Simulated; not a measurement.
`[NH2][AlH][OH]` + `BCB(C)C` → `B[CH2][AlH][OH]` + `CB(C)N`  (redistribution)

Program: an electronic-structure code. Geometries: PBE0-D4/def2-TZVP. ΔE: electronic, gas phase. CCSD(T)/CBS adds triple-zeta CCSD(T) − MP2 to the extrapolated MP2 energy (def2 sets, frozen cores). This one scheme is used for every species. Functionals use def2-TZVPP. B3LYP here is the variant with VWN-RPA as its local correlation; programs differ in this. Each species was taken in one conformer, which may not be the lowest.

`[NH2][AlH][OH]`:

```xyz
7

N    -0.148    1.289    0.322
Al    0.344   -0.380    0.050
O    -0.751   -1.376   -0.781
H    -1.022    1.690    0.024
H     0.412    1.975    0.800
H     1.743   -0.904    0.562
H    -0.578   -2.293   -0.977
```

`BCB(C)C`:

Z-matrix (Å, degrees):
```
C
B 1 1.585
B 1 1.542 2 105.8
H 1 1.092 2 110.9 3 123.3
H 1 1.097 2 105.2 3 -115.4
C 2 1.565 1 120.5 3 71.9
C 2 1.566 1 119.2 3 -107.7
H 3 1.199 1 120.5 2 -77.9
H 3 1.199 1 121.2 2 98.8
H 6 1.092 2 115.4 1 14.1
H 6 1.094 2 112.1 1 140.2
H 6 1.100 2 107.1 1 -105.0
H 7 1.100 2 106.7 1 -81.0
H 7 1.094 2 113.3 1 34.8
H 7 1.093 2 114.5 1 161.4
```

`B[CH2][AlH][OH]`:

```xyz
10

B     1.626   -0.054    0.291
C     0.652    0.202   -0.833
Al   -1.068    0.307    0.127
O    -1.879   -1.160    0.362
H     1.891   -1.173    0.633
H     2.079    0.860    0.927
H     0.475   -0.611   -1.543
H     0.688    1.187   -1.310
H    -1.723    1.674    0.576
H    -2.741   -1.232    0.770
```

`CB(C)N`:

Cartesian coordinates in Å:
```
C 0.823 -0.260 -1.218
B 0.104 0.028 0.157
C -1.470 0.087 0.249
N 0.872 0.233 1.307
H 1.915 -0.277 -1.158
H 0.497 -1.221 -1.630
H 0.543 0.491 -1.964
H -1.912 -0.855 -0.093
H -1.853 0.289 1.253
H -1.866 0.858 -0.420
H 1.877 0.208 1.309
H 0.469 0.420 2.210
```

(1) Is it downhill or uphill in electronic energy at CCSD(T)/CBS, and by how much? (An estimate is asked.)

(2) What do these levels give: PBE0-D4, B3LYP-D4, PBE0, SCS-MP2/def2-TZVPP, HF/CBS(def2), CCSD/CBS(def2)? (Estimate.)

Largest T1 diagnostic among the species: 0.013.

Results:

(1) The program gave: Downhill: ΔE = -0.58 eV.

(2) Computed: PBE0-D4 -0.66, B3LYP-D4 -0.62, PBE0 -0.67, SCS-MP2/def2-TZVPP -0.58, HF/CBS(def2) -0.50, CCSD/CBS(def2) -0.56 eV.

From PBE to PBE0 (25 % exact exchange), in def2-TZVPP and without D4, ΔE moves by +0.03 eV. In def2-TZVPP, CCSD(T) changes the Hartree–Fock value by −0.10 eV (the triples alone add −0.02 eV) and MP2 changes it by −0.08 eV.

Wall-clock times of runs on species here (7 to 15 atoms): PBE0-D4/def2-TZVPP single point (4 runs), 2.1 to 3.4 s each on 2 to 4 threads; B3LYP-D4/def2-TZVPP single point (4 runs), 3.5 to 7 s each on 2 to 4 threads; PBE0-D4/def2-TZVP relaxation (4 runs), 19 s to 1.7 min each on 2 to 4 threads; CCSD(T)/def2-TZVPP single point (4 runs), 16 s to 15 min each on 2 to 4 threads; PBE0-D4/def2-TZVP vibrational analysis (3 runs), 62 s to 3.2 min each on 2 threads. They ran on Arm Neoverse V1 or Arm Neoverse V2 (where recorded). Some hosts were shared with other jobs. The program was a development build.
